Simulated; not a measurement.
```yaml
crystal:
  periodic: [false, false, false]
  atoms:
    - {symbol: Be, position_ang: [0.713861, 0.782643, -2.510204]}
    - {symbol: O, position_ang: [0.870673, 1.798452, -1.332141]}
    - {symbol: Be, position_ang: [-0.748573, 1.629837, -1.328143]}
    - {symbol: O, position_ang: [-0.896717, 0.871383, -2.703656]}
    - {symbol: Be, position_ang: [-0.773095, -0.666420, -2.355086]}
    - {symbol: O, position_ang: [0.866197, -0.785284, -2.434030]}
    - {symbol: Be, position_ang: [1.425328, -1.209079, -1.065549]}
    - {symbol: O, position_ang: [2.074876, -0.210603, 0.000607]}
    - {symbol: Be, position_ang: [1.507333, 1.264115, 0.000595]}
    - {symbol: O, position_ang: [0.869861, 1.798161, 1.333058]}
    - {symbol: Be, position_ang: [-0.749382, 1.629543, 1.328040]}
    - {symbol: O, position_ang: [-1.504712, 1.252937, -0.000324]}
    - {symbol: Be, position_ang: [-1.904041, -0.283337, -0.000609]}
    - {symbol: O, position_ang: [-1.543260, -1.296742, -1.188449]}
    - {symbol: Be, position_ang: [-0.761678, -2.045897, -0.000451]}
    - {symbol: O, position_ang: [0.768482, -2.223517, -0.000013]}
    - {symbol: Be, position_ang: [1.424677, -1.209316, 1.066154]}
    - {symbol: O, position_ang: [-1.543983, -1.297000, 1.187227]}
    - {symbol: Be, position_ang: [0.712335, 0.782094, 2.510805]}
    - {symbol: O, position_ang: [-0.898361, 0.870794, 2.703297]}
    - {symbol: Be, position_ang: [-0.774528, -0.666936, 2.354475]}
    - {symbol: O, position_ang: [0.864717, -0.785815, 2.434385]}
basis:
  gaussian: {orbitals: def2-TZVP}
magnetization: {spin_polarized: true, initial_magnetization: 2}
hamiltonian: {xc: pbe0, dispersion: d4}
scf: {omitted_lower_state_checks: [starts]}
output: {orbitals: {seedname: orbitals}}
```

```sh
$ dft run in.yaml --threads 4 --pin off --events-out ev --progress --plain --max-ram 9574MiB
```

Does this run fit into the memory that it is given?

No. It has 550 basis functions, and the program plans for 11 GiB where 9 GiB are given.

The PBE0-D4/def2-TZVP single point behind this (22 atoms in its input) lasted 12 s of wall time on 4 threads of Intel Xeon Platinum 8488C. The host was shared, so the time is rough. The program was a development build.
